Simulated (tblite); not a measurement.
C4HF5O2P (charge -1).
Cartesian coordinates in Å at the GFN2-xTB level; atoms count from 1:
```xyz
13
C4HF5O2P angstrom
C      3.1663   -0.4385   -0.1885
C      2.0874   -0.0598    0.1764
P      0.5451    0.5758    0.8522
O      0.3130    0.0598    2.2144
O      0.3433    1.9930    0.4918
C     -0.5596   -0.4516   -0.3363
F     -0.6735   -1.7628    0.0037
F     -0.1589   -0.4618   -1.6382
C     -1.9385    0.1803   -0.2747
F     -2.2789    0.5122    0.9665
F     -2.0205    1.2766   -1.0283
F     -2.9264   -0.6374   -0.7202
H      4.0966   -0.7854   -0.5365
```

All values are computed: GFN2-xTB (tblite) harmonic vibrations without scaling, gas phase. Against measured fundamentals such values can be off by several per cent, at times by over 20. One conformer, not necessarily the lowest.

Harmonic wavenumbers (cm⁻¹): 39.7, 50.7, 71.4, 117.8, 121.9, 138.0, 181.9, 225.4, 264.0, 275.2, 291.1, 347.4, 392.2, 411.0, 430.5, 473.1, 512.1, 535.9, 556.0, 646.1, 648.7, 657.3, 684.1, 894.8, 1042.9, 1046.0, 1114.5, 1118.5, 1132.5, 1234.5, 1295.4, 2213.0, 3350.2.

A = 1357, B = 698.5, C = 626.6 MHz; mass 206.963 u (most abundant isotopes); point group C1, symmetry number 1.

**Question.** Zero-point energy?

**Answer.** Half the sum of the wavenumbers: 11257 cm⁻¹ = 134.66 kJ/mol.

**Question.** Entropy at 298.15 K, 1 bar (ideal gas, RRHO, classical rotation)?

**Answer.** Translation 175.36, rotation 128.33, vibration 169.41: S = 473.1 J/(mol K).

**Question.** And Cp and H(298.15 K) − H(0)?

**Answer.** Cp = 188.92 J/(mol K), of which vibrations give 155.66 (their classical limit is 33 R = 274.4); H(298.15 K) − H(0) = 35.75 kJ/mol without the zero-point energy, 25.84 from vibrations.

**Question.** How do the functions run with temperature in this model?

**Answer.** 
| T (K) | S (J/(mol K)) | Cp (J/(mol K)) | H − H(0) (kJ/mol) | G − H(0) (kJ/mol) | ln q(vib) |
| --- | --- | --- | --- | --- | --- |
| 150 | 365.5 | 126.1 | 12.03 | -42.80 | 4.54 |
| 250 | 441.3 | 171.9 | 27.06 | -83.27 | 8.24 |
| 400 | 532.8 | 216.8 | 56.50 | -156.60 | 13.39 |
| 600 | 627.7 | 249.9 | 103.54 | -273.06 | 19.41 |
| 900 | 734.2 | 273.8 | 182.57 | -478.17 | 26.96 |

q(vib) and H(0) count from the zero-point level.

**Question.** What must be added to the electronic energy to get the Gibbs energy at 298.15 K and 1 bar?

**Answer.** ZPE + [H(298.15 K) − H(0)] − T·S = 134.66 + 35.75 − 141.05 = 29.36 kJ/mol.

**Question.** Which modes carry the vibrational entropy at 298.15 K?

**Answer.** 39.7 cm⁻¹: 22.07; 50.7 cm⁻¹: 20.04; 71.4 cm⁻¹: 17.21; 117.8 cm⁻¹: 13.12; 121.9 cm⁻¹: 12.84; 138.0 cm⁻¹: 11.85 J/(mol K); the other 27 give 72.27 together.

Hindered rotation and anharmonicity are outside this model. Other conformers, if any are populated, would add a mixing term that is left out. The structure is chiral; the term R ln 2 for an equal mix with its mirror image is left out.

The GFN2-xTB harmonic vibrations run behind this (13 atoms in its input) needed 0.53 s of wall time on one thread of Arm Neoverse V1. The host was shared with other jobs.
